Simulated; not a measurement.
All-electron atom: the thorium ion Th32+ in [Kr] 4d10 4f12 (the NIST ground configuration).

Calculated with a radial shooting solver on a logarithmic mesh with Libxc functionals: scalar-relativistic Kohn-Sham, r2SCAN, spin-polarised, spherical densities, finite nucleus; open shells are filled with parallel spins first (spin-orbit coupling, left out, can overturn this in heavy ions); meta-GGA in the generalised Kohn-Sham scheme; Fermi nuclear charge, rms radius 5.7848 fm.

Energy parts (Ry):
| part | energy |
|---|---|
| total | -51882.2957 |
| kinetic | 60547.5755 |
| electron-nucleus | -126529.7520 |
| Hartree | 14930.8091 |
| exchange-correlation | -830.9283 |

Orbitals (lengths in bohr, moments of r in powers of bohr):
[
 {"orbital": "1s down", "occ.": "1", "eigenvalue (Ry)": "-8162.018", "<r^2>": "0.0002786"},
 {"orbital": "1s up", "occ.": "1", "eigenvalue (Ry)": "-8162.018", "<r^2>": "0.0002786"},
 {"orbital": "2s up", "occ.": "1", "eigenvalue (Ry)": "-1575.780", "<r^2>": "0.004170"},
 {"orbital": "2s down", "occ.": "1", "eigenvalue (Ry)": "-1575.776", "<r^2>": "0.004170"},
 {"orbital": "2p up", "occ.": "3", "eigenvalue (Ry)": "-1331.320", "<r^2>": "0.003686"},
 {"orbital": "2p down", "occ.": "3", "eigenvalue (Ry)": "-1331.315", "<r^2>": "0.003686"},
 {"orbital": "3s up", "occ.": "1", "eigenvalue (Ry)": "-449.3750", "<r^2>": "0.02660"},
 {"orbital": "3s down", "occ.": "1", "eigenvalue (Ry)": "-449.1273", "<r^2>": "0.02658"},
 {"orbital": "3p up", "occ.": "3", "eigenvalue (Ry)": "-380.7689", "<r^2>": "0.02826"},
 {"orbital": "3p down", "occ.": "3", "eigenvalue (Ry)": "-380.5095", "<r^2>": "0.02824"},
 {"orbital": "3d up", "occ.": "5", "eigenvalue (Ry)": "-319.1441", "<r^2>": "0.02349"},
 {"orbital": "3d down", "occ.": "5", "eigenvalue (Ry)": "-318.9469", "<r^2>": "0.02346"},
 {"orbital": "4s up", "occ.": "1", "eigenvalue (Ry)": "-164.0190", "<r^2>": "0.1201"},
 {"orbital": "4s down", "occ.": "1", "eigenvalue (Ry)": "-163.6741", "<r^2>": "0.1203"},
 {"orbital": "4p up", "occ.": "3", "eigenvalue (Ry)": "-141.0104", "<r^2>": "0.1371"},
 {"orbital": "4p down", "occ.": "3", "eigenvalue (Ry)": "-140.6911", "<r^2>": "0.1373"},
 {"orbital": "4d up", "occ.": "5", "eigenvalue (Ry)": "-117.1936", "<r^2>": "0.1459"},
 {"orbital": "4d down", "occ.": "5", "eigenvalue (Ry)": "-116.8714", "<r^2>": "0.1461"},
 {"orbital": "4f up", "occ.": "7", "eigenvalue (Ry)": "-92.17729", "<r^2>": "0.1367"},
 {"orbital": "4f down", "occ.": "5", "eigenvalue (Ry)": "-91.80332", "<r^2>": "0.1372"}
]

The highest occupied level is 4f down at -1249.0 eV. For comparison, the ionisation energy in NIST's Atomic Spectra Database is 1240 eV (theoretical). In exact Kohn-Sham theory the highest level is minus the ionisation energy, but local and semilocal functionals leave it too shallow, through self-interaction and a potential that decays too fast; potentials with the right tail come closer. The electron density at the nucleus is 5.715e+06 e/bohr^3 (large components only). The density falls to 0.001 e/bohr^3 at r = 1.12 bohr. Summed over all electrons, <r^2> = 4.656 bohr^2, which gives a Langevin (diamagnetic) susceptibility term of -3.69 x 10^-6 cm^3/mol. Spin moment in Bohr magnetons: 2. The spin density at the nucleus is -25.46 e/bohr^3 (1s 0.07, 2s -4.65, 3s -79.54, 4s 58.65).

Run time: the run behind this took 0.23 s on one thread (processor not recorded).
